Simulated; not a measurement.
Molecule: sum formula H$_{3}$OBr (charge 0, singlet). 
Coordinates optimised at B3LYP-D3(BJ)/def2-TZVP:
SMILES: Br.O
```xyz
5

Br     0.4565     0.1202     0.6056
H     -0.4540    -0.0354    -0.5094
O     -1.5616    -0.3349    -1.9876
H     -1.9548    -1.2148    -1.9690
H     -1.0751    -0.2783    -2.8179
```
Charge 0, spin multiplicity 1.

Basis-set convergence of Hartree-Fock and CCSD correlation energies (hartree) with the program. Valence correlation only, unless marked. Spin-orbit coupling is left out. The frozen core is the preceding noble-gas configuration, with the filled d and f shells of earlier blocks. Non-relativistic.

| basis | functions | E(HF) | E(corr, CCSD) |
|---|---|---|---|
| def2-SVPD | 88 | -2648.66699 | -0.37993 |
| def2-TZVPPD | 148 | [?] | [?] |

Problem. Fill in the missing entries.

Solution. 
- def2-TZVPPD, E(HF): -2649.06877
- def2-TZVPPD, E(corr, CCSD): -0.46606
